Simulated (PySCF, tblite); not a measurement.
One entry of a table of gas-phase calculations, keyed by method. Lists by class give the value and the number of equivalent atoms.

```json
{
 "formula": "C2H8O3SSi2",
 "smiles": "O=C(O)CO[SiH2]S[SiH3]",
 "charge": 0,
 "multiplicity": 1,
 "geometry_level": "GFN2-xTB",
 "atoms_angstrom": [
  ["O", -1.493, 0.819, 0.915],
  ["C", -2.136, 0.286, 0.053],
  ["O", -3.211, 0.83, -0.509],
  ["C", -1.811, -1.074, -0.517],
  ["O", -0.781, -1.693, 0.162],
  ["Si", 0.552, -1.023, 0.803],
  ["S", 1.372, 0.359, -0.625],
  ["Si", 3.071, 1.139, 0.412],
  ["H", -3.378, 1.715, -0.143],
  ["H", -2.702, -1.709, -0.469],
  ["H", -1.54, -0.929, -1.572],
  ["H", 0.427, -0.392, 2.104],
  ["H", 1.384, -2.216, 0.826],
  ["H", 3.915, 0.023, 0.822],
  ["H", 2.619, 1.887, 1.578],
  ["H", 3.703, 1.987, -0.584]
 ],
 "electronic_structure_code": "PySCF",
 "results": {
  "GFN2-xTB geometry": {
   "point_group": "C1",
   "rotational_constants_GHz": [2.277, 0.656, 0.58]
  },
  "PBE0/def2-SVPD ground state and vertical TDDFT (core frozen in the response)": {
   "dipole_D": 2.04,
   "homo_eV": -7.09,
   "lumo_eV": -0.38,
   "S1_eV": 5.71,
   "strongest_line_of_8_singlets_eV": 5.81,
   "T1_tda_eV": 5.48,
   "polarisability_au": 107.5,
   "r2_bohr2_about_centre_of_nuclear_charge": 1972.3,
   "singlets_eV_and_f": [
    [5.71, 0.006],
    [5.81, 0.011],
    [5.84, 0.002],
    [6.01, 0.0],
    [6.41, 0.003],
    [6.62, 0.002],
    [6.92, 0.006],
    [6.96, 0.008]
   ],
   "triplets_tda_eV": [5.48, 5.48, 5.59]
  },
  "PBE0/pcSseg-1 ground state and GIAO shieldings, non-relativistic": {
   "shift_vs_computed_TMS_C_by_class_ppm": [
    [180.9, 1],
    [62.6, 1]
   ],
   "shift_vs_computed_TMS_H_by_class_ppm": [
    [6.47, 1],
    [5.68, 2],
    [4.66, 2],
    [4.55, 3]
   ],
   "shielding_other_nuclei_by_class_ppm": [
    ["O", -97.5, 1],
    ["O", 139.5, 1],
    ["O", 314.4, 1],
    ["Si", 365.3, 1],
    ["Si", 415.0, 1],
    ["S", 814.3, 1]
   ],
   "charges_hirshfeld_e_by_atom": [-0.23, 0.22, -0.16, 0.0, -0.22, 0.35, -0.2, 0.3, 0.2, 0.06, 0.05, -0.08, -0.09, -0.07, -0.07, -0.07]
  },
  "GFN2-xTB harmonic vibrations, gas phase": {
   "strongest_ir_bands_cm-1_km_per_mol_modes": [
    [724.1, 331.9, 1],
    [766.4, 512.6, 1],
    [831.5, 256.1, 1],
    [1136.4, 400.0, 1],
    [1795.8, 472.6, 1],
    [2325.4, 469.8, 1]
   ],
   "zpe_kcal_per_mol": 61.8
  }
 }
}
```

 S1 lies 1.00 eV below the HOMO–LUMO gap; its leading configuration is HOMO→LUMO, weight 0.85. The 8 singlets span 5.71 to 6.96 eV, and their oscillator strengths add up to 0.04.

One conformer (not necessarily the lowest) at the GFN2-xTB geometry, without solvent or vibrations. NMR classes are plain means over equivalent atoms (diastereotopic ones count apart unless rotation or inversion swaps them), as if these changed places fast; in this geometry the members of some classes differ.

Wall times with 16 atoms in the input: PBE0/pcSseg-1 NMR shielding in PySCF, 42 s; TDDFT PBE0/def2-SVPD in PySCF, 73 s. They ran on one thread of Arm Neoverse V1. The times give a sense of scale, and aren't a controlled comparison. The hosts were shared, so the times are rough.
